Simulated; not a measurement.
Results of a calculation; reference values are marked as such.
Coulomb parameter of the 5d shell of the platinum ion Pt2+ in the model configuration [Xe] 4f14 5d7 6s1, as a second difference U = [E(n + 0.5) + E(n - 0.5) - 2 E(n)] / (0.5)^2 with all orbitals relaxed. "Bare": the charge of the atom changes with n. "Screened": the 6s shell takes up the change at fixed total charge, which measures U(5d,5d) + U(6s,6s) - 2 U(5d,6s). Level of theory: scalar-relativistic Kohn-Sham, r2SCAN, spin-unpolarised, spherical densities, finite nucleus; meta-GGA in the generalised Kohn-Sham scheme; Fermi nuclear charge, rms radius 5.427 fm (a radial shooting solver on a logarithmic mesh with Libxc functionals). Estimate both.

Answer. U(bare) = 12.607 eV, U(screened by 6s) = 1.029 eV, against the Slater integral F0(5d,5d) = 16.279 eV with frozen orbitals.

Timing: 5 timed runs behind this took 0.17 to 0.18 s of wall time each (median 0.18 s), on one thread (processor not recorded).
